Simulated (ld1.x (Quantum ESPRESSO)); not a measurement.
# Np: ultrasoft pseudisation with PBE, scalar-relativistic reference atom.

Input for ld1.x (Quantum ESPRESSO) 7.5:

```
&input
   title='Np', zed=93., rel=1, dft='PBE', iswitch=3,
   config='[Rn] 5f3.5 6d1.5 7s2 7p0',
   nld=4, rlderiv=3.65, eminld=-4.0, emaxld=5.0, deld=0.02
 /
 &inputp
   pseudotype=3, tm=.true., lloc=-1, rcloc=1.95,
   nlcc=.true., rcore=1.80,
   which_augfun='PSQ', rmatch_augfun_nc=.true.,
   file_pseudopw='Np.UPF', file_wfcaegen='ae.wfc', file_wfcncgen='nc.wfc', file_beta='beta', file_chi='chi', file_wfcusgen='us.wfc'
 /
8
7S  1  0   2.00   0.00  2.15  2.90  0.0
7S  1  0   0.00   0.15  2.15  2.90  0.0
6P  2  1   6.00   0.00  2.30  2.70  0.0
7P  3  1   0.00   0.00  2.30  2.70  0.0
6D  3  2   1.50   0.00  3.15  3.35  0.0
6D  3  2   0.00   1.10  3.15  3.35  0.0
5F  4  3   3.50   0.00  1.65  1.75  0.0
5F  4  3   0.00   0.30  1.65  1.75  0.0
 &test
   configts(1)='5f3.5 6p6 6d1.5 7s2 7p0'
 /
```

Command:

```bash
ld1.x < Np.in > Np.out
```

Output (shortened: banner, matrices, multipoles, cross overlaps and the repeated all-electron block are left out):

```
[... start of the log left out ...]
       Setting wfc to zero for this iteration
       (This warning will only be printed once per wavefunction)

       Zero norm: self consistency problem; state:  4 (l=  0, j=0.0)

     ------------------- End of pseudopotential generation -------------------

     Computing logarithmic derivative in   3.66442

       Warning: n=2, l=1 expected 0 nodes, found 1
       Setting wfc to zero for this iteration
       (This warning will only be printed once per wavefunction)

       Zero norm: self consistency problem; state:  2 (l=  1, j=0.0)

       Warning: n=3, l=2 expected 0 nodes, found 1
       Setting wfc to zero for this iteration
       (This warning will only be printed once per wavefunction)

       Zero norm: self consistency problem; state:  3 (l=  2, j=0.0)
       Zero norm: self consistency problem; state:  4 (l=  0, j=0.0)

       Warning: n=4, l=3 expected 0 nodes, found 1
       Setting wfc to zero for this iteration
       (This warning will only be printed once per wavefunction)

       Zero norm: self consistency problem; state:  1 (l=  3, j=0.0)
       Zero norm: self consistency problem; state:  3 (l=  2, j=0.0)
       Zero norm: self consistency problem; state:  4 (l=  0, j=0.0)

 %%%%%%%%%%%%%%%%%%%%%%%%%%%%%%%%%%%%%%%%%%%%%%%%%%%%%%%%%%%%%%%%%%%%%%%%%%%%%%
     Error in routine chargeps (1):
     negative rho
 %%%%%%%%%%%%%%%%%%%%%%%%%%%%%%%%%%%%%%%%%%%%%%%%%%%%%%%%%%%%%%%%%%%%%%%%%%%%%%

     stopping ...
```

The run stopped because the pseudo-density turned negative during the self-consistent test, most likely because a state had been found with a wrong node count and its wave set to zero before.

The run took about 1.4 s on one core of a shared server CPU.
